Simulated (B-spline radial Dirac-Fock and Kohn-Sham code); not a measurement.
In the model described below, an N6 (4f5/2) vacancy in the Cm³⁺ ion, configuration [Rn] 5f7, lives for 1.4 fs, which corresponds to a natural width of 0.477 eV. Out of 1000 such holes, about 0.38 decay by emitting a photon and the rest by ordinary Auger emission. The strongest X-ray line is N6-O4 at 359.1 eV, with 94 % of the radiative rate. The strongest electron group is N6-O5O6 near 317 eV, with 15 % of the non-radiative rate.

Method: independent-particle rates on relativistic LDA orbitals of the hole state (multipoles up to L = 3, Coulomb Auger matrix elements, transition energies from Dirac-Fock). Computed with a radial atomic solver.
